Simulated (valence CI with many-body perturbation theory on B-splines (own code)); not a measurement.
Og85+: fill in the table

Level of theory: configuration interaction combined with many-body perturbation theory (CI+MBPT): five valence electrons over a frozen Dirac-Fock core [Ar] 3d10, a basis of 11 s, 11 p, 10 d, 8 f, 5 g, 2 h functions for each j, with the one-electron correlation potential Σ1, the two-electron term Σ2, the three-electron term Σ3, Breit, model QED; selected CI, second order for the rest, scaled by the run's own slope (own B-spline code, finite nucleus).

The last digits are not significant, and no measured levels were compared; by estimate large intervals hold to a few tenths of a per cent, small ones and those within an open d or f shell to about a per cent. Among the levels kept, up to 2300 cm⁻¹ of a level comes from second order outside the variational space, and about a tenth of that is noise between levels of different J, which matters for small intervals. The start configuration was taken from a lighter ion of the sequence.

```
                             Level  E (Ry)
        (4s^2 4p1/2^2 4p3/2) J=3/2    0.00
        (4s^2 4p1/2^2 4d3/2) J=3/2       ?
        (4s^2 4p1/2^2 4d5/2) J=5/2   41.05
        (4s^2 4p1/2^2 4f5/2) J=5/2   66.08
        (4s^2 4p1/2^2 4f7/2) J=7/2   71.71
        (4s^2 4p1/2 4p3/2^2) J=3/2   95.50
        (4s^2 4p1/2 4p3/2^2) J=5/2   96.14
        (4s^2 4p1/2 4p3/2^2) J=1/2       ?
        (4s 4p1/2^2 4p3/2^2) J=5/2  112.07
        (4s 4p1/2^2 4p3/2^2) J=1/2       ?
        (4s 4p1/2^2 4p3/2^2) J=3/2  114.32
(4s^2 4p1/2 4p3/2 4d3/2) J=5/2 [a]  119.05
(4s^2 4p1/2 4p3/2 4d3/2) J=3/2 [a]       ?
(4s^2 4p1/2 4p3/2 4d3/2) J=1/2 [a]  119.24
    (4s^2 4p1/2 4p3/2 4d3/2) J=7/2       ?
(4s^2 4p1/2 4p3/2 4d3/2) J=5/2 [b]  121.92
(4s^2 4p1/2 4p3/2 4d3/2) J=3/2 [b]  122.21
(4s^2 4p1/2 4p3/2 4d3/2) J=1/2 [b]  122.35
(4s^2 4p1/2 4p3/2 4d5/2) J=7/2 [a]  135.20
(4s 4p1/2^2 4p3/2 4d3/2) J=5/2 [a]       ?
```

Levels are named by their leading jj configuration (3d3/2^4 stands for four electrons in 3d with j = 3/2), which in mixed levels can hold well under half, so a name can repeat and another be missing. Letters in brackets count levels of one name in rising energy.

Task: The levels stand in rising order. What does the calculation give for the missing energies?

Result: (4s^2 4p1/2^2 4d3/2) J=3/2 23.79; (4s^2 4p1/2 4p3/2^2) J=1/2 97.15; (4s 4p1/2^2 4p3/2^2) J=1/2 114.22; (4s^2 4p1/2 4p3/2 4d3/2) J=3/2 [a] 119.22; (4s^2 4p1/2 4p3/2 4d3/2) J=7/2 119.80; (4s 4p1/2^2 4p3/2 4d3/2) J=5/2 [a] 135.60.

Run time: a run of the calculation behind this took 4.3 min (wall time) on one thread of Arm Neoverse V1. The host was shared, so the time is rough.
